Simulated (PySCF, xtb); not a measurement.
In(H)3(SH2) (H₅InS), SMILES S.[InH3] (of its parts, which are bonded in the computed structure), neutral, multiplicity 1.

GFN2-xTB (xtb) at its own geometry gives an orbital gap of 4.45 eV and a dipole moment of 3.34 D.

Geometry optimised at B3LYP-D3(BJ)/def2-TZVP. The def2 effective core potentials stand for the cores of In; spin–orbit coupling is left out.

Problem. What does HF/def2-TZVPD run with PySCF give? (An estimate is asked for; the answer gives what the named calculation found.)

Solution. gap 11.34 eV (levels -10.53 and 0.80 eV), dipole 2.81 D.
